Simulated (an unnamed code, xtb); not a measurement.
Highest harmonic wavenumber: PBE against B3LYP (VWN5) for 6 species with C–H bonds (cm⁻¹; each level at its own relaxed geometries; xtb for GFN2-xTB; the unnamed code for the rest; where no basis is named, def2-SVP; neither DFT functional carries a dispersion term). The species D3 is hexamethylcyclotrisiloxane.

```
species                                    quantity   PBE
-------------------------------------  ------------  ----
bis(trimethylsilyl) selenide, singlet  highest mode  3085
Si(Me)3(Vi), singlet                   highest mode  3131
Si(OMe)4, singlet                      highest mode  3042
Ga(Et)3, singlet                       highest mode  3042
Si(Me)(OMe)3, singlet                  highest mode  3087
D3, singlet                            highest mode  3079
```

Problem. In which direction, and by how much, should these PBE values differ from B3LYP (VWN5)?

Solution. Over these rows PBE lies above B3LYP (VWN5) in 0 and below it in 6. Mean signed difference -48.7 cm⁻¹ (median -45.9), mean absolute 48.7 cm⁻¹. Range: -60 (Si(Me)3(Vi), singlet) to -40 (Si(Me)(OMe)3, singlet); nearest: Si(Me)(OMe)3, singlet; D3, singlet.

```json
[
 {"species": "bis(trimethylsilyl) selenide, singlet", "quantity": "highest mode", "PBE": "3085", "GFN2-xTB": "3050", "B3LYP (VWN5)": "3129", "PBE − B3LYP (VWN5)": "-44"},
 {"species": "Si(Me)3(Vi), singlet", "quantity": "highest mode", "PBE": "3131", "GFN2-xTB": "3104", "B3LYP (VWN5)": "3191", "PBE − B3LYP (VWN5)": "-60"},
 {"species": "Si(OMe)4, singlet", "quantity": "highest mode", "PBE": "3042", "GFN2-xTB": "2983", "B3LYP (VWN5)": "3102", "PBE − B3LYP (VWN5)": "-60"},
 {"species": "Ga(Et)3, singlet", "quantity": "highest mode", "PBE": "3042", "GFN2-xTB": "2989", "B3LYP (VWN5)": "3090", "PBE − B3LYP (VWN5)": "-48"},
 {"species": "Si(Me)(OMe)3, singlet", "quantity": "highest mode", "PBE": "3087", "GFN2-xTB": "3062", "B3LYP (VWN5)": "3128", "PBE − B3LYP (VWN5)": "-40"},
 {"species": "D3, singlet", "quantity": "highest mode", "PBE": "3079", "GFN2-xTB": "3059", "B3LYP (VWN5)": "3120", "PBE − B3LYP (VWN5)": "-40"}
]
```

Modes are matched by rank, not by symmetry. B3LYP (VWN5) is itself an approximate functional, so these are differences between two approximations. How the rows were picked: each rests on the lowest structure that B3LYP (VWN5) found for a species, here main-group singlets alone with hydrogen on one element at most, and only if it has the bonds drawn (isomer and cluster sets apart). 6 such values of this class stand on points that pass the checks (modes over 15 cm⁻¹, clear bonding, no singlet with degenerate open orbitals and, where defined, T1 under 0.022 for singlets or 0.03 for open shells and <S²> within 0.1 of the pure value); species with a large T1 in CCSD(T) are not taken. For 6 of them PBE reaches like points (same bonds, angles within 12°, torsions within 30°, angle sums at three-coordinate atoms within 8°) that pass too. All of them are shown. Differences are taken before rounding.
